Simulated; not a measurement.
A further run on `CN(C)c1ncc(-c2ncc(-c3ncc(-c4ncc(C#N)s4)s3)s2)s1`.

```yaml
crystal:
  periodic: [false, false, false]
  atoms:
    - {symbol: C, position_ang: [-7.423520, -0.741101, -0.776036]}
    - {symbol: N, position_ang: [-6.027421, -1.049203, -1.045447]}
    - {symbol: C, position_ang: [-5.697355, -1.829563, -2.219866]}
    - {symbol: C, position_ang: [-5.052926, -0.432200, -0.326112]}
    - {symbol: N, position_ang: [-5.270435, 0.347037, 0.723254]}
    - {symbol: C, position_ang: [-4.103216, 0.791173, 1.248703]}
    - {symbol: C, position_ang: [-2.927185, 0.382055, 0.620031]}
    - {symbol: C, position_ang: [-1.581810, 0.712153, 0.989879]}
    - {symbol: N, position_ang: [-1.258056, 1.509757, 2.000683]}
    - {symbol: C, position_ang: [0.080666, 1.642203, 2.119401]}
    - {symbol: C, position_ang: [0.865223, 0.943902, 1.193090]}
    - {symbol: C, position_ang: [2.299114, 0.927566, 1.116320]}
    - {symbol: N, position_ang: [3.097514, 1.604184, 1.932094]}
    - {symbol: C, position_ang: [4.399273, 1.403935, 1.632496]}
    - {symbol: C, position_ang: [4.668505, 0.550712, 0.555860]}
    - {symbol: C, position_ang: [5.965828, 0.185985, 0.049476]}
    - {symbol: N, position_ang: [7.107754, 0.635446, 0.554613]}
    - {symbol: C, position_ang: [8.174118, 0.135545, -0.107645]}
    - {symbol: C, position_ang: [7.894315, -0.733747, -1.167429]}
    - {symbol: C, position_ang: [8.800650, -1.397224, -2.023786]}
    - {symbol: N, position_ang: [9.562912, -1.947719, -2.731796]}
    - {symbol: S, position_ang: [6.159410, -0.917415, -1.317716]}
    - {symbol: S, position_ang: [3.159296, -0.026282, -0.107472]}
    - {symbol: S, position_ang: [-0.184850, 0.063400, 0.106741]}
    - {symbol: S, position_ang: [-3.337240, -0.639777, -0.754887]}
    - {symbol: H, position_ang: [-7.483195, -0.196425, 0.182913]}
    - {symbol: H, position_ang: [-7.858790, -0.104598, -1.578867]}
    - {symbol: H, position_ang: [-8.014451, -1.678243, -0.709837]}
    - {symbol: H, position_ang: [-4.782234, -2.432608, -2.038767]}
    - {symbol: H, position_ang: [-5.525078, -1.195280, -3.121000]}
    - {symbol: H, position_ang: [-6.526761, -2.529383, -2.438883]}
    - {symbol: H, position_ang: [-4.096022, 1.443571, 2.133667]}
    - {symbol: H, position_ang: [0.522040, 2.269279, 2.907187]}
    - {symbol: H, position_ang: [5.197331, 1.891002, 2.210759]}
    - {symbol: H, position_ang: [9.196575, 0.411884, 0.188369]}
basis:
  gaussian: {orbitals: ANO-RCC-VTZP, fitting: {mean_field: def2-universal-jkfit}, nuclear_model: gaussian}
magnetization: {spin_polarized: true, initial_magnetization: 2}
hamiltonian: {xc: {name: SPW92}}
scf: {omitted_lower_state_checks: [starts]}
output: {forces: true}
```

```sh
$ dft run in.yaml --threads 2 --pin off --events-out ev --progress --plain --max-ram 32768MiB --backend cuda --devices 0, --max-vram 18GiB
```

It prints (some lines left out):

```
Functional definition: SPW92
2279 factors; integrals over basis functions are off by at most 4.9e-1 eV
mean field evaluation 1: about -67700.2085 eV, gradient 1.2e2 eV
mean field evaluation 2: about -66050.5255 eV, gradient 5.2e2 eV
mean field evaluation 4: about -63945.3394 eV, gradient 5.3e2 eV
mean field evaluation 8: about -67775.2402 eV, gradient 8.3e-1 eV
mean field -67775.24726325 eV, -2490.6943972119 hartree, gradient 1.3e-5 eV, S^2 2.002002; 0 other end points of the search recorded, 0 dependent functions left out
reference -67775.24738789 eV, -2490.6944017924 hartree; 104, 102 occupied and 802, 804 virtual orbitals, 2279 factors
Total energy: -67775.24738789 eV, -2490.6944017924 hartree
Relativity: scalar
Atom 0 at    -7.423520    -0.741101    -0.776036 Å, force     0.330183    -0.079745    -0.071926 eV/Å
Atom 1 at    -6.027421    -1.049203    -1.045447 Å, force     0.191267     0.254619     0.113097 eV/Å
Atom 2 at    -5.697355    -1.829563    -2.219866 Å, force    -0.026700     0.182011     0.259142 eV/Å
Atom 3 at    -5.052926    -0.432200    -0.326112 Å, force    -0.215391    -0.065829    -0.088991 eV/Å
Atom 4 at    -5.270435     0.347037     0.723254 Å, force     0.864341    -0.135605    -0.213917 eV/Å
Atom 5 at    -4.103216     0.791173     1.248703 Å, force    -0.671882    -0.126935    -0.146834 eV/Å
Atom 6 at    -2.927185     0.382055     0.620031 Å, force     0.959851     0.010869    -0.055349 eV/Å
Atom 7 at    -1.581810     0.712153     0.989879 Å, force    -0.918735    -0.403654    -0.482403 eV/Å
Atom 8 at    -1.258056     1.509757     2.000683 Å, force     1.409044     0.098264     0.087492 eV/Å
Atom 9 at     0.080666     1.642203     2.119401 Å, force    -1.508668     0.199929     0.304163 eV/Å
Atom 10 at     0.865223     0.943902     1.193090 Å, force     1.468514    -0.441433    -0.631689 eV/Å
Atom 11 at     2.299114     0.927566     1.116320 Å, force    -1.545616    -0.183387    -0.163451 eV/Å
Atom 12 at     3.097514     1.604184     1.932094 Å, force     1.494746    -0.134340    -0.212282 eV/Å
Atom 13 at     4.399273     1.403935     1.632496 Å, force    -1.267765     0.408386     0.552677 eV/Å
Atom 14 at     4.668505     0.550712     0.555860 Å, force     0.712493    -0.586584    -0.766886 eV/Å
Atom 15 at     5.965828     0.185985     0.049476 Å, force    -0.983470     0.165609     0.253084 eV/Å
Atom 16 at     7.107754     0.635446     0.554613 Å, force     0.725018    -0.470060    -0.607116 eV/Å
Atom 17 at     8.174118     0.135545    -0.107645 Å, force    -0.744432     0.153641     0.219239 eV/Å
Atom 18 at     7.894315    -0.733747    -1.167429 Å, force     0.029365    -0.150160    -0.185819 eV/Å
Atom 19 at     8.800650    -1.397224    -2.023786 Å, force     0.351243    -0.217009    -0.270699 eV/Å
Atom 20 at     9.562912    -1.947719    -2.731796 Å, force    -0.974690     0.700380     0.895985 eV/Å
Atom 21 at     6.159410    -0.917415    -1.317716 Å, force     0.435325     0.284546     0.324788 eV/Å
Atom 22 at     3.159296    -0.026282    -0.107472 Å, force     0.308913     0.193948     0.226864 eV/Å
Atom 23 at    -0.184850     0.063400     0.106741 Å, force     0.144020     0.269199     0.335422 eV/Å
Atom 24 at    -3.337240    -0.639777    -0.754887 Å, force    -0.319317     0.344303     0.563051 eV/Å
Atom 25 at    -7.483195    -0.196425     0.182913 Å, force     0.065641    -0.091968    -0.169696 eV/Å
Atom 26 at    -7.858790    -0.104598    -1.578867 Å, force     0.157470    -0.156919     0.160650 eV/Å
Atom 27 at    -8.014451    -1.678243    -0.709837 Å, force     0.188648     0.186717    -0.033439 eV/Å
Atom 28 at    -4.782234    -2.432608    -2.038767 Å, force    -0.174711     0.164370     0.006615 eV/Å
Atom 29 at    -5.525078    -1.195280    -3.121000 Å, force    -0.063536    -0.106704     0.260707 eV/Å
Atom 30 at    -6.526761    -2.529383    -2.438883 Å, force     0.151610     0.179665     0.090924 eV/Å
Atom 31 at    -4.096022     1.443571     2.133667 Å, force    -0.011522    -0.153440    -0.208069 eV/Å
Atom 32 at     0.522040     2.269279     2.907187 Å, force    -0.119510    -0.137679    -0.170835 eV/Å
Atom 33 at     5.197331     1.891002     2.210759 Å, force    -0.191233    -0.098247    -0.116145 eV/Å
Atom 34 at     9.196575     0.411884     0.188369 Å, force    -0.250517    -0.056760    -0.058355 eV/Å
Dipole moment:    -2.752509    -0.245251    -0.271090 e Å
Checks for a lower state left out: starts
```

Run time 74 s (2 threads of AMD EPYC 7R13 on a shared host and a share (18 GiB) of an NVIDIA H100 80GB HBM3), peak host memory 2.2 GiB.

DK, ANO-RCC and x2c sets are all-electron and run with scalar relativity unless a key says otherwise.
